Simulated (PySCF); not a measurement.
Order these species by their calculated properties.

All species are isolated and taken at one optimised geometry (atoms past krypton carry core potentials, spin–orbit coupling is left out); the electronic structure was computed with PySCF and density fitting.

Dipoles, sizes and rotational constants follow the conformer. The torsions of the flexible species, by atom-mapped SMILES:
- `[CH3:1][CH2:2][CH:3]1[CH2:4][NH2+:5][CH2:6]1`: C1–C2–C3–C4 -68°
- `[CH2:1]=[CH:2][c:3]1[cH:4][c:5]([CH3:6])[cH:7][cH:8][c:9]1[OH:10]`: C1–C2–C3–C4 -32°, H–O10–C9–C8 169°
- `[CH3:1][O:2]/[CH:3]=[CH:4]/[c:5]1[cH:6][cH:7][cH:8][cH:9][cH:10]1`: C1–O2–C3–C4 0°, C3–C4–C5–C6 3°

Question: Rank by smallest rotational constant, highest first (PBE0-D3(BJ)/def2-SVP).
A. `C#Cc1cccs1`
B. `CCC1C[NH2+]C1`
C. `c1(C=C)c(O)ccc(C)c1`
D. `C[C@@H]1CC[C@H]1[NH3+]`
E. `Cn1nccn1`
F. `CO/C=C/c1ccccc1`
G. `[SiH3][Hg][SiH3]`
H. `CC(C)=[N+](C)C`

Answer: E (2.824 GHz), D (2.118 GHz), H (1.993 GHz), B (1.872 GHz), A (1.344 GHz), G (1.220 GHz), C (0.729 GHz), F (0.545 GHz).

Question: Rank by electronic spatial extent ⟨r²⟩ about the centre of nuclear charge, lowest first (B3LYP/def2-SVPD at PBE0-D3(BJ)/def2-SVP geometries).
A. `CC(C)=[N+](C)C`
B. `C1[C@@H](C)[C@H]([NH3+])C1`
C. `C=Cc1cc(C)ccc1O`
D. `C#Cc1cccs1`

Answer: B (635 bohr²), A (662 bohr²), D (847 bohr²), C (1573 bohr²).

Question: Rank by static isotropic polarisability, lowest first (B3LYP/def2-SVPD at PBE0-D3(BJ)/def2-SVP geometries).
A. `C=Cc1cc(C)ccc1O`
B. `[CH3][Sn]([CH3])([CH3])[c]1ccccc1`
C. `C#Cc1cccs1`
D. `C[c-]12->[Hf+]345([F])([F])([F])<-[cH]([cH]->3[cH]->41)[cH]->52`

Answer: C (91.0 au), D (97.5 au), A (116.8 au), B (148.2 au).

Question: Rank by dipole moment, lowest first (CAM-B3LYP/def2-SVPD at PBE0-D3(BJ)/def2-SVP geometries).
A. `CN1N=CC=N1`
B. `ClC1(Cl)CC1`
C. `[SiH3][Hg][SiH3]`
D. `C(=C\c1ccccc1)/OC`

Answer: C (0.01 D), A (0.42 D), D (1.22 D), B (2.25 D).

Q: By how much do the two ends of that ranking differ?

A: By 2.24 D, between `ClC1(Cl)CC1` and `[SiH3][Hg][SiH3]`.

Question: Rank by HOMO–LUMO gap, lowest first (B3LYP/def2-SVPD at PBE0-D3(BJ)/def2-SVP geometries).
A. `CC(C)=[N+](C)C`
B. `C[C@@H]1CC[C@H]1[NH3+]`
C. `C#Cc1cccs1`
D. `C=CC1=C(O)C=CC(C)=C1`
E. `[CH3][Sn]([CH3])([CH3])[c]1ccccc1`

Answer: D (4.72 eV), C (4.96 eV), E (6.32 eV), A (7.06 eV), B (7.89 eV).

Question: Rank by lowest singlet excitation, highest first (TDDFT B3LYP/def2-SVPD at PBE0-D3(BJ)/def2-SVP geometries).
A. `[CH3][Sn]([CH3])([CH3])[C]1=CC=CC=C1`
B. `C[C@@H]1CC[C@H]1[NH3+]`
C. `CC(C)=[N+](C)C`
D. `C[c-]12->[Hf+]345([F])([F])([F])<-[cH]([cH]->3[cH]->41)[cH]->52`

Answer: B (7.09 eV), C (6.83 eV), D (5.44 eV), A (5.29 eV).

Q: By how much do the two ends of that ranking differ?

A: By 1.80 eV, between `C[C@@H]1CC[C@H]1[NH3+]` and `[CH3][Sn]([CH3])([CH3])[c]1ccccc1`.

Wall times: TDDFT CAM-B3LYP/def2-SVPD (4 runs, 9 to 20 atoms), 18 s to 6.1 min each; PBE0-D3(BJ)/def2-SVP geometry optimisation (8 runs, 9 to 20 atoms), 17 s to 5.6 min each; TDDFT B3LYP/def2-SVPD (6 runs, 11 to 24 atoms), 71 s to 7 min each. They ran on one thread of various Arm Neoverse and Intel Xeon processors (where recorded). This isn't a like-for-like benchmark. Some hosts were shared with other jobs.
